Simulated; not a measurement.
Cartesian coordinates in Å:
```
F 0.5591 -2.0025 -1.6222
C 0.2425 -0.9367 -0.8906
C 0.0301 0.2870 -1.3483
C -0.3391 1.1916 -0.2124
C -0.0268 0.3622 1.0403
F 1.2097 0.7533 1.5390
C 0.0704 -1.0913 0.5807
H 0.0857 0.5860 -2.3857
H -1.3984 1.4716 -0.2445
H 0.2367 2.1204 -0.1837
H -0.7470 0.5121 1.8470
H 0.9124 -1.5936 1.0632
H -0.8354 -1.6601 0.8173
```

Charge 0, multiplicity 1.

**Question.** List the B3LYP/def2-TZVPP orbital energies in eV (the Gaussian-basis code of the program). (An estimate is asked.)

**Answer.** Computed: Occupied: -672.13, -671.21, -279.23, -279.12, -277.33, -277.25, -276.91, -33.70, -32.60, -23.64, -20.13, -19.69, -16.57, -16.00, -14.78, -14.26, -13.21, -12.96, -12.71, -12.26, -11.32, -11.18, -10.76, -10.30, -9.28, -9.22, -6.93. Lowest empty: 0.26, 0.90, 1.65, 1.80, 2.37, 2.40, 2.88, 3.01.

B3LYP here is the variant with VWN-RPA as its local correlation; programs differ in this.
